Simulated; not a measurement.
Initial-state core-level shifts of the hassium ion Hs+ when its valence configuration changes from [Rn] 5f14 6d5 7s2. Method: scalar-relativistic Kohn-Sham, PBE, spin-polarised, spherical densities, point nucleus; open shells are filled with parallel spins first (spin-orbit coupling, left out, can overturn this in heavy ions); computed with a radial shooting solver on a logarithmic mesh with Libxc functionals. Shifts are changes of the shell-averaged eigenvalues in eV (positive: less bound).

| valence | 3d | 4d | 5s | 5d |
|---|---|---|---|---|
| 5f14 6d6 7s1 | +1.749 | +1.731 | +1.724 | +1.738 |
| 5f14 6d5 7s1 7p1 | -1.879 | -1.885 | -1.887 | -1.883 |
| 5f13 6d6 7s1 7p1 | -10.775 | -10.513 | -10.093 | -9.214 |
| 5f13.5 6d6 7s0.5 7p1 | -5.462 | -5.352 | -5.155 | -4.716 |
| 5f11 6d6 7s1 7p3 | -37.332 | -36.327 | -34.777 | -31.904 |
| 5f13 6d5 7s2 7p1 | -12.841 | -12.551 | -12.113 | -11.242 |
| 5f13 6d6 7s2 | -8.861 | -8.594 | -8.171 | -7.299 |
| 5f13 6d5.5 7s2 7p0.5 | -10.853 | -10.575 | -10.146 | -9.275 |
| 5f13 6d5.5 7s1 7p1.5 | -12.688 | -12.416 | -11.989 | -11.111 |

Timing: 10 timed runs behind this needed 0.42 to 0.46 s of wall time each (median 0.43 s), on one thread (processor not recorded).
